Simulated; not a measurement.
# A geometry optimisation of C3H7FMg with PBE0-D4/def2-SVP

The starting geometry of this gas-phase triplet was optimised with GFN2-xTB as a singlet; its bonds are those of `C[CH](C)[Mg][F]`.

```yaml
atoms:
  - { symbol: C, position_ang: [-1.0522, -0.5380, 0.4271] }
  - { symbol: C, position_ang: [0.2359, 0.2476, 0.5451] }
  - { symbol: C, position_ang: [1.2952, -0.2934, -0.3907] }
  - { symbol: F, position_ang: [-0.7356, 2.1795, -1.7502] }
  - { symbol: Mg, position_ang: [-0.1950, 2.2025, -0.1020] }
  - { symbol: H, position_ang: [-1.8031, -0.1816, 1.1347] }
  - { symbol: H, position_ang: [-0.8709, -1.5977, 0.6279] }
  - { symbol: H, position_ang: [-1.4533, -0.4512, -0.5843] }
  - { symbol: H, position_ang: [0.5966, 0.2302, 1.5760] }
  - { symbol: H, position_ang: [2.2432, 0.2353, -0.2686] }
  - { symbol: H, position_ang: [0.9673, -0.1921, -1.4270] }
  - { symbol: H, position_ang: [1.4690, -1.3551, -0.1942] }
```

Question: Where would you expect an optimisation with PBE0-D4/def2-SVP to take it?

Answer: It loosens into C3H7 + FMg, which stay close as a complex. Contacts that open: C2–Mg5 (2.10 → 2.86 Å).

The energy falls by 1.07 eV over 25 steps:

```tsv
step	E − E(last) (eV)
1	1.068
4	0.022
6	0.003
9	0.001
12	0.001
14	0.001
17	0.001
20	0.000
22	0.000
25	0.000
```

Final geometry (Å):

```yaml
atoms:
  - { symbol: C, position_ang: [-1.0673, -0.5155, 0.4664] }
  - { symbol: C, position_ang: [0.3376, -0.0641, 0.6524] }
  - { symbol: C, position_ang: [1.3552, -0.3013, -0.4028] }
  - { symbol: F, position_ang: [-0.5635, 1.8080, -1.8096] }
  - { symbol: Mg, position_ang: [-0.5697, 2.5184, -0.1689] }
  - { symbol: H, position_ang: [-1.7681, -0.0229, 1.1629] }
  - { symbol: H, position_ang: [-1.1663, -1.6039, 0.6598] }
  - { symbol: H, position_ang: [-1.4077, -0.3472, -0.5692] }
  - { symbol: H, position_ang: [0.6768, 0.1490, 1.6742] }
  - { symbol: H, position_ang: [2.3099, 0.1985, -0.1807] }
  - { symbol: H, position_ang: [0.9857, 0.0506, -1.3813] }
  - { symbol: H, position_ang: [1.5746, -1.3836, -0.5096] }
```

No frequencies were run, so the end isn't proven a minimum. Open shells are spin-unrestricted. The triplet needn't be the ground state. Run with an electronic-structure code, 2.3 min on 2 threads of Arm Neoverse V1 (shared host).
